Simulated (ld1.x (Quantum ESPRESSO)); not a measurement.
An odd input for ld1.x (Quantum ESPRESSO) 7.5 (neptunium (Np))

Command:

```bash
ld1.x < Np.in > Np.out
```

Input:

```
&input
   title='Np', zed=93., rel=1, dft='REVPBE', iswitch=3,
   config='[Rn] 5f5 6d0 7s2 7p0',
   nld=4, rlderiv=3.10, eminld=-5.0, emaxld=5.0, deld=0.02
 /
 &inputp
   pseudotype=4, tm=.true., lloc=-1, rcloc=2.45,
   nlcc=.true., rcore=0.70,
   which_augfun='PSQ', rmatch_augfun=1.10,
   file_pseudopw='Np.UPF', file_wfcaegen='ae.wfc', file_wfcncgen='nc.wfc', file_beta='beta', file_chi='chi', file_wfcusgen='us.wfc'
 /
8
6S  1  0   2.00   0.00  2.10  2.35  0.0
7S  2  0   2.00   0.00  2.10  2.35  0.0
6P  2  1   6.00   0.00  2.35  2.85  0.0
7P  3  1   0.00   0.00  2.35  2.85  0.0
6D  3  2   0.00   0.00  2.10  2.85  0.0
6D  3  2   0.00   0.45  2.10  2.85  0.0
5F  4  3   5.00   0.00  1.00  1.15  0.0
5F  4  3   0.00   0.80  1.00  1.15  0.0
 &test
   configts(1)='5f5 6s2 6p6 6d0 7s2 7p0'
 /
```

This is an input that runs to its end, with one change: pseudotype changed from 3 to 4. The unchanged file is no sound one. The ghost test of this file was not conclusive. Its overlap operator is not positive definite in a basis up to 400 Ry (lowest eigenvalue s -0.0044, p -0.07), so the file is unfit for use: the generalised eigenproblem breaks down once the basis is large enough, and its test numbers describe a broken file.

How does the run end?

The program refuses the input: "ld1_readin: specify correct pseudotype".

```
Program LD1 v.7.5

 %%%%%%%%%%%%%%%%%%%%%%%%%%%%%%%%%%%%%%%%%%%%%%%%%%%%%%%%%%%%%%%%%%%%%%%%%%%%%%
     Error in routine ld1_readin (1):
     specify correct pseudotype
 %%%%%%%%%%%%%%%%%%%%%%%%%%%%%%%%%%%%%%%%%%%%%%%%%%%%%%%%%%%%%%%%%%%%%%%%%%%%%%

     stopping ...
```
